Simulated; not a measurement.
Compare A (`[SiH3]/C=C(\[SiH3])Cl`) with its isomer B (`Cl[SiH2][SiH]1CC1`).

Calculated with an electronic-structure code (gas phase, PBE0-D4/def2-TZVP geometries, no zero-point term in ΔE). CCSD(T)/CBS is the MP2 limit (def2-TZVPP, def2-QZVPP) plus CCSD(T) − MP2 in def2-TZVPP, frozen cores. DFT in def2-TZVPP. B3LYP here is the variant with VWN-RPA as its local correlation; programs differ in this. Each species was taken in one conformer, which may not be the lowest.

Question: Which is lower in electronic energy at CCSD(T)/CBS, and by how much? (Best estimate.)

Answer: Computed: B, by 124.2 kJ/mol.

Question: Give E(B) − E(A) in kJ/mol with CCSD/def2-TZVPP, PBE-D4, PBE0-D4, B3LYP, B3LYP-D4, ωB97M-V, MP2/def2-TZVPP. (Estimate.)

Answer: The calculation gave: CCSD/def2-TZVPP -121.7, PBE-D4 -137.8, PBE0-D4 -145.6, B3LYP -116.3, B3LYP-D4 -113.2, ωB97M-V -127.7, MP2/def2-TZVPP -129.4. None reverses the order clearly.

Largest T1 diagnostic: 0.012.

From PBE to PBE0 (25 % exact exchange), in def2-TZVPP and without D4, E(B) − E(A) moves by −7.5 kJ/mol. In def2-TZVPP, CCSD(T) changes the Hartree–Fock value by −18.5 kJ/mol (the triples alone add +1.2 kJ/mol) and MP2 changes it by −27.4 kJ/mol.

Wall times of runs on species here (12 atoms): PBE-D4/def2-TZVPP single point (2 runs), 1.8 to 3.7 s each; CCSD(T)/def2-TZVPP single point (2 runs), 53 s to 3.8 min each. They ran on 4 threads of Arm Neoverse V1 or Intel Xeon 6975P-C. The hosts were shared, and the program was a development build.
